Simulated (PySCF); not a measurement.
Species: 3-methylbenzaldehyde, C8H8O.
Numbering: `[CH3:1][c:2]1[cH:3][cH:4][cH:5][c:6]([CH:7]=[O:8])[cH:9]1` (hydrogens: H10, H11, H12 on C1; H13 on C3; H14 on C4; H15 on C5; H16 on C7; H17 on C9)

Geometry (PBE0-D3(BJ)/def2-SVP, Å), atoms numbered from 1 in this order:
```
atom  x, y, z in Å
C1    -2.406   -1.133   -0.020
C2    -1.124   -0.350   -0.031
C3    -1.115    1.021   -0.320
C4     0.075    1.749   -0.362
C5     1.288    1.120   -0.113
C6     1.300   -0.248    0.183
C7     2.580   -0.936    0.457
O8     3.661   -0.404    0.444
C9     0.103   -0.969    0.222
H10   -2.326   -2.028    0.613
H11   -3.246   -0.526    0.348
H12   -2.668   -1.471   -1.036
H13   -2.064    1.529   -0.514
H14    0.048    2.818   -0.589
H15    2.238    1.658   -0.134
H16    2.477   -2.029    0.687
H17    0.134   -2.037    0.458
```

Method used: PBE0-D3(BJ)/def2-SVP geometry optimisation, gas phase in PySCF.

Take the most abundant isotopes and a rigid rotor. The values belong to one conformer with, in the numbering `[CH3:1][c:2]1[cH:3][cH:4][cH:5][c:6]([CH:7]=[O:8])[cH:9]1`, C5–C6–C7–O8 0°.

(1) Give the principal moments of inertia and the rotational constants in MHz.

(2) What kind of rotor is it?

(3) Is it planar, by Δ = Ic − Ia − Ib?

(4) Give the other two planar moments, Paa and Pbb, and the rms extents of the mass along the axes.

(5) List the rotational levels J(Ka,Kc) to J = 5 (K).

(6) Which types of transition are allowed, and where do some lines up to J = 5 fall?

Answers

(1) Ia = 141.13, Ib = 448.13, Ic = 586.08 u·Å²; 505379 MHz·u·Å²/I gives A = 3581, B = 1128, C = 862.3 MHz.

(2) An asymmetric top; Ray's κ = -0.805.

(3) Not planar: Δ = Ic − Ia − Ib = -3.18 u·Å². For a rigid frame Δ = −2 Σ m c², so Σ m c² = 1.59 u·Å² lies off the ab plane: 1.58 from hydrogen and 0.01 from heavier atoms. The atom farthest from that plane is 1.05 Å away.

(4) Paa = Σ m a² = (Ib + Ic − Ia)/2 = 446.54 and Pbb = Σ m b² = (Ia + Ic − Ib)/2 = 139.54 u·Å². With the mass M = 120.06 u, the rms extents √(P/M) along a, b and c are 1.93, 1.08, 0.12 Å.

(5) Above 0(0,0), as E/k:
J = 1: 1(0,1) 0.096, 1(1,1) 0.213, 1(1,0) 0.226
J = 2: 2(0,2) 0.286, 2(1,2) 0.392, 2(1,1) 0.430, 2(2,1) 0.783, 2(2,0) 0.784
J = 3: 3(0,3) 0.568, 3(1,3) 0.658, 3(1,2) 0.735, 3(2,2) 1.069, 3(2,1) 1.074, 3(3,1) 1.691, 3(3,0) 1.691
J = 4: 4(0,4) 0.941, 4(1,4) 1.013, 4(1,3) 1.140, 4(2,3) 1.451, 4(2,2) 1.465, 4(3,2) 2.074, 4(3,1) 2.075, 4(4,1) 2.941, 4(4,0) 2.941
J = 5: 5(0,5) 1.400, 5(1,5) 1.455, 5(1,4) 1.645, 5(2,4) 1.926, 5(2,3) 1.958, 5(3,3) 2.555, 5(3,2) 2.556, 5(4,2) 3.421, 5(4,1) 3.421, 5(5,1) 4.536, 5(5,0) 4.536
Those of J = 1 are B + C, A + C and A + B.

(6) The dipole components are |μa| = 3.60 D, |μb| = 0.51 D, |μc| = 0.04 D. The squared components, which scale the intensities, stand as 1.00 : 0.02 : 0.00 (a : b : c). Some lines, for components of 0.1 D or more:

```json
{"type": "a", "branch": "Q", "J(Ka,Kc)": "3(1,2) ← 3(1,3)", "MHz": "1592", "lower level (cm⁻¹)": "0.458"}
{"type": "b", "branch": "Q", "J(Ka,Kc)": "3(1,2) ← 3(0,3)", "MHz": "3470", "lower level (cm⁻¹)": "0.395"}
{"type": "b", "branch": "R", "J(Ka,Kc)": "4(0,4) ← 3(1,3)", "MHz": "5885", "lower level (cm⁻¹)": "0.458"}
{"type": "b", "branch": "R", "J(Ka,Kc)": "5(0,5) ← 4(1,4)", "MHz": "8068", "lower level (cm⁻¹)": "0.704"}
{"type": "a", "branch": "R", "J(Ka,Kc)": "5(1,5) ← 4(1,4)", "MHz": "9207", "lower level (cm⁻¹)": "0.704"}
{"type": "b", "branch": "R", "J(Ka,Kc)": "2(2,1) ← 1(1,0)", "MHz": "11605", "lower level (cm⁻¹)": "0.157"}
{"type": "b", "branch": "R", "J(Ka,Kc)": "2(2,0) ← 1(1,1)", "MHz": "11891", "lower level (cm⁻¹)": "0.148"}
{"type": "b", "branch": "Q", "J(Ka,Kc)": "5(3,3) ← 5(2,4)", "MHz": "13101", "lower level (cm⁻¹)": "1.339"}
{"type": "b", "branch": "R", "J(Ka,Kc)": "4(2,3) ← 3(1,2)", "MHz": "14919", "lower level (cm⁻¹)": "0.511"}
{"type": "b", "branch": "R", "J(Ka,Kc)": "5(4,2) ← 4(3,1)", "MHz": "28056", "lower level (cm⁻¹)": "1.442"}
```

PBE0-D3(BJ)/def2-SVP frequencies: not computed here. Zero-point vibration and centrifugal distortion are left out. A rigid rotor knows nothing of internal rotation, which can split or shift real lines.

The PBE0-D3(BJ)/def2-SVP geometry optimisation behind this (17 atoms in its input) took 2.7 min of wall time on one thread (processor not recorded).
